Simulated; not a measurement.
Several starts with the same atoms were relaxed. GeF2Cl2. Multiplicity 1 throughout.

Level of theory: PBE0/def2-TZVP, restricted.

```
                                          start                                                                                                                            first stationary point          final structure  point group  ΔE (kcal/mol)
-  --------------------------------------------  ------------------------------------------------------------------------------------------------------------------------------------------------  -----------------------  -----------  -------------
A               square planar, trans Cl/F, Cl/F  first-order saddle (C2v; square planar, trans Cl/F, Cl/F; against the end: Cl–Ge 2.15 against 2.10 Å; sorted bond angles differing by up to 68°)  same bonds, tetrahedral          C2v            0.0
B  square pyramidal with the centre at the apex  first-order saddle (C2v; square planar, trans Cl/F, Cl/F; against the end: Cl–Ge 2.15 against 2.10 Å; sorted bond angles differing by up to 68°)  same bonds, tetrahedral          C2v            0.0
C                             seesaw, trans F/F                                                                                                                                           minimum  same bonds, tetrahedral          C2v            0.0
D               square planar, trans Cl/F, Cl/F  first-order saddle (C2v; square planar, trans Cl/F, Cl/F; against the end: Cl–Ge 2.15 against 2.10 Å; sorted bond angles differing by up to 68°)  same bonds, tetrahedral          C2v            0.0
E        trigonal monopyramidal, Cl at the apex                                                                                                                                           minimum  same bonds, tetrahedral          C2v            0.0
F  square pyramidal with the centre at the apex  first-order saddle (C2v; square planar, trans Cl/F, Cl/F; against the end: Cl–Ge 2.15 against 2.10 Å; sorted bond angles differing by up to 68°)  same bonds, tetrahedral          C2v            0.0
G                                   tetrahedral                                                                                                                                           minimum  same bonds, tetrahedral          C2v            0.0
```

A symmetric start tends to keep its symmetry and may stop on a saddle point; such points were followed down their imaginary modes. ΔE is the electronic energy of the final structure above the lowest one found. Bonds are judged by distance (1.2 times the sum of covalent radii, 1.32 for bridging hydrogen, 1.5 where pieces are held stiffly; atoms across a flat four-ring of two O, N, S or halogen bridges, and doubly bridged s-block atoms, are not joined). These are local relaxations, not a global search.
